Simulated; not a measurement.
Problem. Isoelectronic series with 13 electrons, each ion in its NIST ground configuration. Method: scalar-relativistic Kohn-Sham, PBE, spin-polarised, spherical densities, finite nucleus; open shells are filled with parallel spins first (spin-orbit coupling, left out, can overturn this in heavy ions); Fermi nuclear charge, rms radius of each element as measured or else 0.836 A^(1/3) + 0.57 fm; computed with a radial shooting solver on a logarithmic mesh with Libxc functionals. Total energies (hartree) and orbital eigenvalues (eV) (* marks an orbital that is empty in some or all of the ions):

ion,configuration,E (hartree),3p down*,3p up,3s down,3s up,2p down
Al,[Ne] 3s2 3p1,-242.69163,-2.2234,-3.0102,-7.2816,-8.0458,-69.5220
V10+,[Ne] 3s2 3p1,-910.47299,-239.1558,-242.4828,-267.3966,-270.8111,-745.4857
Ni15+,[Ne] 3s2 3p1,-1411.72907,-474.8190,-479.3042,-515.8320,-520.4108,-1344.459
As20+,[Ne] 3s2 3p1,-2026.85316,-787.8135,-793.4519,-843.3827,-849.1147,-2117.538
Sr25+,[Ne] 3s2 3p1,-2758.22611,-1178.718,-1185.512,-1251.548,-1258.434,-3066.391
Tc30+,[Ne] 3s2 3p1,-3608.75845,-1648.391,-1656.348,-1742.337,-1750.387,-4193.206
Cd35+,[Ne] 3s2 3p1,-4581.94880,-2197.910,-2207.040,-2318.268,-2327.494,-5500.626
I40+,[Ne] 3s2 3p1,-5681.96152,-2828.555,-2838.871,-2982.407,-2992.827,-6991.731
Ce45+,[Ne] 3s2 3p1,-6913.7173,-3541.808,-3553.324,-3738.451,-3750.084,-8670.040
Eu50+,[Ne] 3s2 3p1,-8282.9931,-4339.354,-4352.089,-4590.815,-4603.684,-10539.52
Er55+,[Ne] 3s2 3p1,-9796.6744,-5223.094,-5237.066,-5544.812,-5558.943,-12604.61
Ta60+,[Ne] 3s2 3p1,-11462.8792,-6195.149,-6210.382,-6606.802,-6622.223,-14870.21
Pt65+,[Ne] 3s2 3p1,-13291.2717,-7257.880,-7274.400,-7784.450,-7801.190,-17341.74
Bi70+,[Ne] 3s2 3p1,-15293.3741,-8413.901,-8431.737,-9087.020,-9105.110,-20025.14
Ra75+,[Ne] 3s2 3p1,-17482.8295,-9666.099,-9685.283,-10525.70,-10545.17,-22926.93
Np80+,[Ne] 3s2 3p1,-19877.4222,-11017.63,-11038.20,-12114.84,-12135.72,-26054.16
Cf85+,[Ne] 3s2 3p1,-22497.3313,-12472.00,-12494.00,-13871.48,-13893.80,-29414.58
Lr90+,[Ne] 3s2 3p1,-25368.8204,-14033.03,-14056.50,-15817.61,-15841.38,-33016.54
Hs95+,[Ne] 3s2 3p1,-28526.4276,-15704.89,-15729.88,-17982.07,-18007.30,-36869.02

Estimate the row of Ar5+ ([Ne] 3s2 3p1).

Solution. E (hartree) -521.21550; 3p down* -80.7767; 3p up -82.9186; 3s down -97.2840; 3s up -99.4899; 2p down -319.7537.

Time and hardware: 20 timed runs behind this took 0.11 to 0.13 s of wall time each (median 0.12 s), on one thread (processor not recorded).
